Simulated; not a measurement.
Values are calculated unless marked as measured or tabulated.
Species: Sg90+. Configuration: [Ne] 3s2 3p4. Level of theory: scalar-relativistic Kohn-Sham, PBE, spin-polarised, spherical densities, finite nucleus; open shells are filled with parallel spins first (spin-orbit coupling, left out, can overturn this in heavy ions); Fermi nuclear charge, rms radius 5.97 fm (estimated from 0.836 A^(1/3) + 0.57 fm) (a radial shooting solver on a logarithmic mesh with Libxc functionals).

Radial electron density D(r) = 4 pi r^2 rho(r):

```
   r/bohr * D(r) (the largest magnitude, 194, reaches the edge; | marks zero)
0.0008982 |           *
 0.001106 |              *
 0.001373 |                  *
 0.001703 |                      *
 0.002097 |                           *
 0.002603 |                                *
 0.003205 |                                    *
 0.003977 |                                         *
 0.004936 |                                            *
 0.006078 |                                             *
 0.007543 |                                            *
 0.009287 |                                         *
  0.01153 |                                      *
  0.01431 |                                    *
  0.01761 |                                      *
  0.02186 |                                            *
  0.02691 |                                                   *
   0.0334 |                                                      *
  0.04146 |                                                *
  0.05104 |                                   *
  0.06335 |                       *
  0.07799 |                  *
   0.0968 |                   *
   0.1201 |                 *
   0.1479 |          *
   0.1836 |   *
    0.226 |*
   0.2805 *
   0.3482 *
```

D(r) has 3 maxima, at r = 0.00613, 0.0324, 0.0999 bohr, and minima at 0.0142, 0.0805 bohr, inside which lie 1.85, 10.54 electrons.

The calculation behind this took 0.12 s on one thread (processor not recorded).
